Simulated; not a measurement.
Two isomers of C2H7BSe: A = `B[Se]CC`, B = `CCB[SeH]`.

Computed with an electronic-structure code on PBE0-D4/def2-TZVP structures; ΔE is electronic, products minus reactants. CCSD(T)/CBS adds triple-zeta CCSD(T) − MP2 to the extrapolated MP2 energy (def2 sets, frozen cores). Functionals use def2-TZVPP. B3LYP here is the variant with VWN-RPA as its local correlation; programs differ in this. For Se outer-core shells are correlated without core-valence functions, which leaves a few kJ/mol of doubt a bond. Scalar relativity is left out up to krypton. One conformer a species, not always the lowest.

Which is lower in electronic energy at CCSD(T)/CBS, and by how much? (Best estimate.)

The calculation gave: B, by 7.9 kcal/mol.

Give E(B) − E(A) in kcal/mol with PBE-D4, ωB97M-V, B3LYP-D4, HF/def2-TZVPP, PBE0-D4, B3LYP, r2SCAN-D4. (Estimate.)

The program gave: PBE-D4 -8.2, ωB97M-V -8.9, B3LYP-D4 -8.2, HF/def2-TZVPP -9.5, PBE0-D4 -8.9, B3LYP -8.7, r2SCAN-D4 -8.8. None reverses the order clearly.

Largest T1 diagnostic: 0.012.

In def2-TZVPP, CCSD(T) changes the Hartree–Fock value by +1.6 kcal/mol (the triples alone add +0.5 kcal/mol) and MP2 changes it by +2.2 kcal/mol.

Wall-clock times of runs on species here (11 atoms): PBE-D4/def2-TZVPP single point (2 runs), 2.2 to 2.5 s each; CCSD(T)/def2-TZVPP single point (2 runs), 2.3 to 2.5 min each. They ran on 4 threads of Arm Neoverse V1 or Arm Neoverse V2. The hosts were shared with other jobs. The program was a development build.
